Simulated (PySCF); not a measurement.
A survey of ¹⁹F NMR shifts

[PySCF 2.14: GFN2-xTB structure; PBE0/pcSseg-1 with gauge-including orbitals; gas phase; equivalent nuclei averaged; relativity neglected; one computed conformer]

Shieldings were converted by a linear fit to measured shifts: ¹⁹F: δ = 146.13 − 0.903σ +14.6 on sp3 carbon (rms 6.0 ppm, 223 shifts, 7.0 ppm with the 5 outliers that the fit left out vs CFCl3, solution or neat liquid). Occasional misses reach two or three times the rms, and more in compound classes unlike the fitted ones.

Question: Give the ¹⁹F shifts of `C=C[C@H](C=O)CC(F)(F)F`, `C=CC(=O)CCC(F)(F)F`.

Answer: 
| compound | environment | δ (ppm) |
| --- | --- | --- |
| C=C[C@H](C=O)CC(F)(F)F | fluorine of a CF3 group (×3) | -68.9 |
| C=CC(=O)CCC(F)(F)F | fluorine of a CF3 group (×3) | -71.1 |

Question: Order these by ¹⁹F shift, lowest first.
A. C#C[C@H]1CC(=C\F)/C1=C/C
B. FC(F)(F)C[C@H]1C=COC1
C. C[C@@]1(F)Cc2ccccc21

Answer: C (-147.8 ppm, fluorine on an sp3 carbon), A (-135.3 ppm, vinylic fluorine), B (-69.8 ppm, fluorine of a CF3 group).

Time and hardware: 5 timed runs behind this (PBE0/pcSseg-1 NMR shielding; inputs of 17 to 19 atoms) took 35 s to 3.7 min of wall time each (median 38 s), on one thread of various AMD EPYC and Arm Neoverse processors (where recorded). Some hosts were shared with other jobs, which can slow a run.
